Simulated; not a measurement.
Reactions of `B[O][GeH2][CH3]`.

Gas-phase electronic energies from the program, PBE0-D4/def2-TZVP geometries. CCSD(T)/CBS is the MP2 limit (def2-TZVPP, def2-QZVPP) plus CCSD(T) − MP2 in def2-TZVPP, frozen cores. This one scheme is used for every species. def2 core potentials past Kr. For Ge, I, Se outer-core shells are correlated without core-valence functions, which leaves a few kJ/mol of doubt a bond. Scalar relativity is left out up to krypton. One conformer a species, not always the lowest.

Problem. Order these by ΔE at CCSD(T)/CBS, lowest first. (Estimate.)
A. `B[O][GeH2][CH3]` + HI → `[CH3][GeH2][I]` + `BO`
B. `B[O][GeH2][CH3]` + `[BH2][GeH2][SiH3]` → `C[BH][GeH2][SiH3]` + `B[O][GeH3]`
C. `B[O][GeH2][CH3]` + H₂Se → `[CH3][GeH2][SeH]` + `BO`

Solution. A (-62.4 kJ/mol), C (-32.0 kJ/mol), B (-12.6 kJ/mol).

Largest T1 diagnostic: 0.014, for `BO`.

Wall-clock times of runs on species here: PBE0-D4/def2-TZVP vibrational analysis (7 runs), 3.6 s to 3 min each. They ran on 2 to 4 threads of various AMD EPYC, Arm Neoverse and Intel Xeon processors (where recorded). Some shared hosts; development build.
